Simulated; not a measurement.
Reaction (homolysis of the Cl–Si bond): `CO[Si](F)(Cl)Cl` → Cl• + `CO[Si](F)Cl`•

Computed with an electronic-structure code on PBE0-D4/def2-TZVP structures; ΔE is electronic, products minus reactants. CBS: MP2 limit from def2 TZ/QZ plus the TZ coupled-cluster correction, frozen cores. This one scheme is used for every species, atoms too. Functionals use def2-TZVPP. HSE06 is defined as in plane-wave codes. No spin–orbit coupling; open shells (•) take unrestricted orbitals. Spin–orbit coupling would lower the free atoms: a little for Cl. Each species was taken in one conformer, which may not be the lowest.

```
             level  ΔE (kJ/mol)  difference from CCSD(T)/CBS
       LDA (SPW92)        536.0                         41.2
         revPBE-D4        465.3                        -29.5
          HSE06-D4        480.1                        -14.7
           ωB97X-V        492.2                         -2.6
          PBE-QIDH        489.4                         -5.4
            r2SCAN        475.8                        -19.0
              PBE0        473.0                        -21.8
         CAM-B3LYP        466.8                        -28.0
SCS-MP2/def2-QZVPP        497.7                          2.9
      HF/CBS(def2)        374.1                       -120.7
       CCSD(T)/CBS        494.8                            0
```

Largest T1 diagnostic among the species: 0.013.

At CCSD(T), def2-SVP lies −39.3 kJ/mol from the extrapolated value and def2-TZVPP −16.5 kJ/mol: correlation converges slowly with the basis, and small sets miss more of it in the bonded molecule than in its fragments. Leaving LDA and LC-ωPBE aside and taking each functional with its dispersion term where it has one, the values, not all of them listed here, spread over 42.5 kJ/mol, from BLYP-D4 to ωB97M-V. LDA lies +68.2 kJ/mol from PBE without D4, its usual overbinding.

CCSD(T)/CBS has its own doubt, a few kJ/mol and more with outer-core shells, so smaller differences from it don't rank the levels.

Wall-clock times of runs on species here (8 to 9 atoms): BLYP-D4/def2-TZVPP single point (2 runs), 1.4 s each; PBE-D4/def2-TZVPP single point (2 runs), 1.5 to 1.8 s each; CCSD(T)/def2-SVP single point (2 runs), 3.4 to 5 s each; wB97X-V/def2-TZVPP single point (2 runs), 4.9 to 5.5 s each; PBE0-D4/def2-TZVP relaxation (2 runs), 23 to 31 s each; CCSD(T)/def2-TZVPP single point (2 runs), 55 s to 2.3 min each. They ran on 4 threads (processor not recorded). The program was a development build.
